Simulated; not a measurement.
Reactions of ClFH2NNbS, SMILES `[NH2][Nb]([F])(=[S])[Cl]`.

Program: an electronic-structure code. Geometries: PBE0-D4/def2-TZVP. ΔE: electronic, gas phase. CCSD(T)/CBS is the MP2 limit (def2-TZVPP, def2-QZVPP) plus CCSD(T) − MP2 in def2-TZVPP, frozen cores. This one scheme is used for every species. DFT in def2-TZVPP. Elements past krypton have def2 core potentials. For Nb outer-core shells are correlated without core-valence functions, which leaves a few kJ/mol of doubt a bond. Each species was taken in one conformer, which may not be the lowest.

```csv
reaction,RPA@PBE/def2-TZVPP (kJ/mol),CCSD(T)/CBS(def2) (kJ/mol)
`[NH2][Nb]([F])(=[S])[Cl]` + HCl → `[NH2][Nb](=[S])([Cl])[Cl]` + H–F,2,-7
`[NH2][Nb]([F])(=[S])[Cl]` + CH₄ → `[CH3][Nb]([F])(=[S])[Cl]` + NH₃,109,110
`[NH2][Nb]([F])(=[S])[Cl]` + H–F → `[NH2][Nb]([F])([F])=[S]` + HCl,-4,5
`[NH2][Nb]([F])(=[S])[Cl]` + H–F → `[F][Nb]([F])(=[S])[Cl]` + NH₃,-58,-52
`[NH2][Nb]([F])(=[S])[Cl]` + H₂O → `[OH][Nb]([F])(=[S])[Cl]` + NH₃,-38,-35
`[NH2][Nb]([F])(=[S])[Cl]` + H₂O → `[NH2][Nb]([OH])([F])=[S]` + HCl,26,33
`[NH2][Nb]([F])(=[S])[Cl]` + CH₃OH → `C[O][Nb]([NH2])(=[S])[Cl]` + H–F,11,6
```

Largest T1 diagnostic: 0.023, for `[NH2][Nb]([F])([F])=[S]`.

Wall times of runs on species here: PBE0-D4/def2-TZVP vibrational analysis (14 runs), 0.8 s to 2.2 min each. They ran on 2 to 4 threads of various AMD EPYC, Arm Neoverse and Intel Xeon processors (where recorded), plus one NVIDIA H100 GPU for one of the runs. Some shared hosts and GPUs; development build.
